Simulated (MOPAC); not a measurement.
Input for MOPAC: AM1 on BFH4O (SMILES BF.O), a point of a bond scan (R = 2.761 Å).

```
AM1 1SCF PRECISE CHARGE=0 THREADS=1
BFH4O

B     -0.69712148 1     0.24214872 1     0.15347662 1
H     -1.24070231 1     0.58484667 1     2.83888021 1
H     -1.54976694 1    -0.17853158 1    -0.57952617 1
F      0.15679436 1     1.16836710 1    -0.40105240 1
O      0.34632678 1    -1.19622151 1     0.24625223 1
H      1.12413546 1    -0.97129229 1     0.77640151 1
H      0.66293638 1    -1.39759941 1    -0.64584812 1
```

It printed:

```
*******************************************************************************
 **                                                                           **
 **                              MOPAC v23.2.5                                **
 **                                                                           **
 *******************************************************************************
 ** MOPAC's Digital Object Identifier: https://doi.org/10.5281/zenodo.6511958 **
 **                                                                           **
 ** Please cite the open-source release paper for use of this MOPAC version:  **
 ** J. E. Moussa and J. J. P. Stewart (2026)                                  **
 ** MOPAC: An open-source semiempirical molecular orbital program             **
 ** J. Open Source Softw., 11(119), 8025, https://doi.org/10.21105/joss.08025 **
 *******************************************************************************

                              AM1 CALCULATION RESULTS

 *******************************************************************************
 *  AM1        - The AM1 Hamiltonian to be used
 *
 *
 *
 *                 CHARGE ON SYSTEM = 0
 *
 *
 *
 *  PRECISE    - TIGHTER CRITERIA TO BE USED
 *  1SCF       - DO 1 SCF AND THEN STOP
 *  THREADS=1  - MULTI-THREADING NOT USED
 *  T=         - A TIME OF 172800.0 SECONDS REQUESTED
 *  DUMP=N     - RESTART FILE WRITTEN EVERY 7200.0 SECONDS REQUESTED
 *******************************************************************************
AM1 1SCF PRECISE CHARGE=0 THREADS=1
 BFH4O

   ATOM   CHEMICAL          X               Y               Z
  NUMBER   SYMBOL      (ANGSTROMS)     (ANGSTROMS)     (ANGSTROMS)

     1       B         -0.69712148  *   0.24214872  *   0.15347662  *
     2       H         -1.24070231  *   0.58484667  *   2.83888021  *
     3       H         -1.54976694  *  -0.17853158  *  -0.57952617  *
     4       F          0.15679436  *   1.16836710  *  -0.40105240  *
     5       O          0.34632678  *  -1.19622151  *   0.24625223  *
     6       H          1.12413546  *  -0.97129229  *   0.77640151  *
     7       H          0.66293638  *  -1.39759941  *  -0.64584812  *



          CARTESIAN COORDINATES

    NO.       ATOM           X           Y           Z

     1         B         -0.6971      0.2421      0.1535
     2         H         -1.2407      0.5848      2.8389
     3         H         -1.5498     -0.1785     -0.5795
     4         F          0.1568      1.1684     -0.4011
     5         O          0.3463     -1.1962      0.2463
     6         H          1.1241     -0.9713      0.7764
     7         H          0.6629     -1.3976     -0.6458

  H: (AM1): M.J.S. DEWAR ET AL, J. AM. CHEM. SOC. 107 3902-3909 (1985)
  B: (AM1): M.J.S. DEWAR ET AL, ORGANOMETALLICS, 7, 513-521 (1988)
  O: (AM1): M.J.S. DEWAR ET AL, J. AM. CHEM. SOC. 107 3902-3909 (1985)
  F: (AM1): M.J.S. DEWAR AND E. G. ZOEBISCH, THEOCHEM, 180, 1 (1988).

           Empirical Formula: H4 O B F  =     7 atoms



      MOLECULAR POINT GROUP   :   C1


      RHF CALCULATION, NO. OF DOUBLY OCCUPIED LEVELS = 10


 -------------------------------------------------------------------------------
 AM1 1SCF PRECISE CHARGE=0 THREADS=1
 BFH4O



     1SCF WAS SPECIFIED, SO BFGS WAS NOT USED
     SCF FIELD WAS ACHIEVED


                              AM1 CALCULATION
                                                       MOPAC v23.2.5 Linux




          FINAL HEAT OF FORMATION =        -10.56849 KCAL/MOL =     -44.21855 KJ/MOL


          COSMO AREA              =         94.60 SQUARE ANGSTROMS
          COSMO VOLUME            =         72.94 CUBIC ANGSTROMS

          IONIZATION POTENTIAL    =          6.704654 EV
          HOMO LUMO ENERGIES (EV) =         -6.705 -1.037
          NO. OF FILLED LEVELS    =         10
          MOLECULAR WEIGHT        =         49.8394         POINT GROUP:  C1

          MOLECULAR DIMENSIONS (Angstroms)

            Atom       Atom       Distance
            H     7    H     2     4.43816
            H     6    H     3     3.07023
            F     4    O     5     2.16918


          SCF CALCULATIONS        =          1





   ATOM   CHEMICAL          X               Y               Z
  NUMBER   SYMBOL      (ANGSTROMS)     (ANGSTROMS)     (ANGSTROMS)

     1       B         -0.69712148  *   0.24214872  *   0.15347662  *
     2       H         -1.24070231  *   0.58484667  *   2.83888021  *
     3       H         -1.54976694  *  -0.17853158  *  -0.57952617  *
     4       F          0.15679436  *   1.16836710  *  -0.40105240  *
     5       O          0.34632678  *  -1.19622151  *   0.24625223  *
     6       H          1.12413546  *  -0.97129229  *   0.77640151  *
     7       H          0.66293638  *  -1.39759941  *  -0.64584812  *

                             CARTESIAN COORDINATES

   1    B       -0.697121480     0.242148720     0.153476620
   2    H       -1.240702310     0.584846670     2.838880210
   3    H       -1.549766940    -0.178531580    -0.579526170
   4    F        0.156794360     1.168367100    -0.401052400
   5    O        0.346326780    -1.196221510     0.246252230
   6    H        1.124135460    -0.971292290     0.776401510
   7    H        0.662936380    -1.397599410    -0.645848120


           Empirical Formula: H4 O B F  =     7 atoms



      MOLECULAR POINT GROUP   :   C1


                  EIGENVALUES
 -48.54859 -38.76882 -21.20042 -20.32237 -17.35985 -15.81904 -15.26052 -14.26975
 -12.98460  -6.70465  -1.03681   1.86112   3.80917   4.41266   4.83487   6.64194


              NET ATOMIC CHARGES AND DIPOLE CONTRIBUTIONS

  ATOM NO.   TYPE          CHARGE      No. of ELECS.   s-Pop       p-Pop
    1          B           0.209987        2.7900     1.38862     1.40139
    2          H          -0.175890        1.1759     1.17589
    3          H          -0.017575        1.0176     1.01757
    4          F          -0.226574        7.2266     1.90053     5.32604
    5          O          -0.275900        6.2759     1.82980     4.44610
    6          H           0.248111        0.7519     0.75189
    7          H           0.237841        0.7622     0.76216
 DIPOLE           X         Y         Z       TOTAL
 POINT-CHG.     1.943    -2.675    -1.897     3.812
 HYBRID         0.954     0.125    -0.528     1.098
 SUM            2.897    -2.550    -2.425     4.558


          ATOMIC ORBITAL ELECTRON POPULATIONS

     Atom    s        px        py        pz
    1  B   1.38862   0.50135   0.39099   0.50905
    2  H   1.17589
    3  H   1.01757
    4  F   1.90053   1.77062   1.73064   1.82478
    5  O   1.82980   1.36938   1.78920   1.28752
    6  H   0.75189
    7  H   0.76216

 **********************
 *                    *
 * JOB ENDED NORMALLY *
 *                    *
 **********************




 == MOPAC DONE ==
```

The run finished.

Cost: about 0.03 core-seconds (a rough figure).
